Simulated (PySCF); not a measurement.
A mixed set of molecules.

All values: CAM-B3LYP/def2-SVPD (PySCF) at GFN2-xTB geometries, gas phase, one conformer each. Core orbitals are frozen in the response; Δα² is half the sum of the squared differences of the principal polarisabilities.

(1) Rank by HOMO–LUMO gap, highest first.
A. `C/C(=C/Cl)CCl`
B. `C1=NCCCC1`
C. `CC(C)(C)C#N`
D. `N#CC1=CCC=CC=C1`
E. `c1ccn2cccc2c1`
F. `FCC(F)(F)C(F)(F)F`

(2) Rank by HOMO energy, highest first.
A. `c1ccc2[nH]ccc2c1`
B. `C(C1C=CC=CCC=1)#N`
C. `C(/C(=C\Cl)C)Cl`
D. `CC(C)(C)C#N`
E. `NC[C@H]1[C@H]2C[C@@H]12`
F. `C#C/C(C=C)=C(/C)C#N`

(3) Rank by mean static polarisability, lowest first.
A. `C#C/C(C=C)=C(/C)C#N`
B. `C#CCN(C)C`
C. `FCC(F)(F)C(F)(F)F`
D. `CC(C)[C@H]1C=N1`
E. `C1=CC2=CC=CN2C=C1`
F. `C=CPC1=CC=CN=C1`

## Answers

(1) F (13.07 eV), C (11.73 eV), B (9.20 eV), A (9.01 eV), D (7.94 eV), E (6.88 eV).

(2) A (-7.15 eV), E (-7.91 eV), F (-8.21 eV), B (-8.48 eV), C (-8.67 eV), D (-10.69 eV).

(3) C (6.35 Å³), D (9.37 Å³), B (10.11 Å³), E (14.69 Å³), A (15.63 Å³), F (16.62 Å³).

All values together:

```json
{"SMILES": "C#CCN(C)C", "formula": "C5H9N", "μ (D)": "0.97", "HOMO (eV)": "-7.82", "LUMO (eV)": "1.32", "α (Å³)": "10.11", "Δα (Å³)": "4.09", "electrons": "46", "α per electron (Å³)": "0.220"}
{"SMILES": "N#CC1=CCC=CC=C1", "formula": "C8H7N", "μ (D)": "4.86", "HOMO (eV)": "-8.48", "LUMO (eV)": "-0.55", "α (Å³)": "14.04", "Δα (Å³)": "7.25", "electrons": "62", "α per electron (Å³)": "0.226"}
{"SMILES": "C#C/C(C=C)=C(/C)C#N", "formula": "C8H7N", "μ (D)": "4.39", "HOMO (eV)": "-8.21", "LUMO (eV)": "-1.38", "α (Å³)": "15.63", "Δα (Å³)": "11.39", "electrons": "62", "α per electron (Å³)": "0.252"}
{"SMILES": "C/C(=C/Cl)CCl", "formula": "C4H6Cl2", "μ (D)": "2.35", "HOMO (eV)": "-8.67", "LUMO (eV)": "0.34", "α (Å³)": "11.53", "Δα (Å³)": "4.70", "electrons": "64", "α per electron (Å³)": "0.180"}
{"SMILES": "C=CPc1cccnc1", "formula": "C7H8NP", "μ (D)": "1.88", "HOMO (eV)": "-8.09", "LUMO (eV)": "0.06", "α (Å³)": "16.62", "Δα (Å³)": "7.90", "electrons": "72", "α per electron (Å³)": "0.231"}
{"SMILES": "CC(C)[C@H]1C=N1", "formula": "C5H9N", "μ (D)": "2.25", "HOMO (eV)": "-8.96", "LUMO (eV)": "0.54", "α (Å³)": "9.37", "Δα (Å³)": "2.37", "electrons": "46", "α per electron (Å³)": "0.204"}
{"SMILES": "NC[C@H]1[C@H]2C[C@@H]12", "formula": "C5H9N", "μ (D)": "2.00", "HOMO (eV)": "-7.91", "LUMO (eV)": "1.48", "α (Å³)": "9.36", "Δα (Å³)": "1.73", "electrons": "46", "α per electron (Å³)": "0.203"}
{"SMILES": "FCC(F)(F)C(F)(F)F", "formula": "C3H2F6", "μ (D)": "2.18", "HOMO (eV)": "-11.95", "LUMO (eV)": "1.12", "α (Å³)": "6.35", "Δα (Å³)": "0.43", "electrons": "74", "α per electron (Å³)": "0.086"}
{"SMILES": "c1ccn2cccc2c1", "formula": "C8H7N", "μ (D)": "1.18", "HOMO (eV)": "-6.61", "LUMO (eV)": "0.27", "α (Å³)": "14.69", "Δα (Å³)": "10.89", "electrons": "62", "α per electron (Å³)": "0.237"}
{"SMILES": "CC(C)(C)C#N", "formula": "C5H9N", "μ (D)": "4.14", "HOMO (eV)": "-10.69", "LUMO (eV)": "1.04", "α (Å³)": "9.35", "Δα (Å³)": "1.69", "electrons": "46", "α per electron (Å³)": "0.203"}
{"SMILES": "C1=NCCCC1", "formula": "C5H9N", "μ (D)": "2.19", "HOMO (eV)": "-8.08", "LUMO (eV)": "1.12", "α (Å³)": "9.35", "Δα (Å³)": "2.75", "electrons": "46", "α per electron (Å³)": "0.203"}
{"SMILES": "c1ccc2[nH]ccc2c1", "formula": "C8H7N", "μ (D)": "2.14", "HOMO (eV)": "-7.15", "LUMO (eV)": "0.69", "α (Å³)": "14.33", "Δα (Å³)": "10.02", "electrons": "62", "α per electron (Å³)": "0.231"}
```

Conformers: `[CH:1]#[C:2][CH2:3][N:4]([CH3:5])[CH3:6]` with C2–C3–N4–C5 -64°; `[N:1]#[C:2][C:3]1=[CH:4][CH2:5][CH:6]=[CH:7][CH:8]=[CH:9]1` with C3–C4–C5–C6 -72°, C4–C5–C6–C7 72°, C6–C7–C8–C9 -35°, C2–C3–C9–C8 -143°; `[CH:1]#[C:2]/[C:3]([CH:4]=[CH2:5])=[C:6](/[CH3:7])[C:8]#[N:9]` with C2–C3–C4–C5 1°; `[CH3:1]/[C:2](=[CH:3]/[Cl:4])[CH2:5][Cl:6]` with C1–C2–C5–Cl6 -72°; `[CH2:1]=[CH:2][PH:3][c:4]1[cH:5][cH:6][cH:7][n:8][cH:9]1` with C1–C2–P3–C4 118°, C2–P3–C4–C5 77°; `[CH3:1][CH:2]([CH3:3])[C@H:4]1[CH:5]=[N:6]1` with C1–C2–C4–C5 -144°; `[NH2:1][CH2:2][C@H:3]1[C@H:4]2[CH2:5][C@@H:6]12` with H–N1–C2–C3 60° and -57°, N1–C2–C3–C4 -142°; `[F:1][CH2:2][C:3]([F:4])([F:5])[C:6]([F:7])([F:8])[F:9]` with F1–C2–C3–F4 167°; `[CH:1]1=[N:2][CH2:3][CH2:4][CH2:5][CH2:6]1` with C1–N2–C3–C4 16°, N2–C3–C4–C5 -46°, C3–C4–C5–C6 60°, C4–C5–C6–C1 -45°.

How closely does the mean polarisability follow the number of electrons in this set?

The correlation coefficient is 0.43; α per electron runs from 0.086 to 0.252 Å³.

Timing: 12 timed runs behind this (TDDFT CAM-B3LYP/def2-SVPD; inputs of 11 to 17 atoms) took 26 to 66 s of wall time each (median 50 s), on one thread of Intel Xeon 6975P-C or Intel Xeon at 2.5 GHz (where recorded). Some hosts were shared with other jobs, which can slow a run.
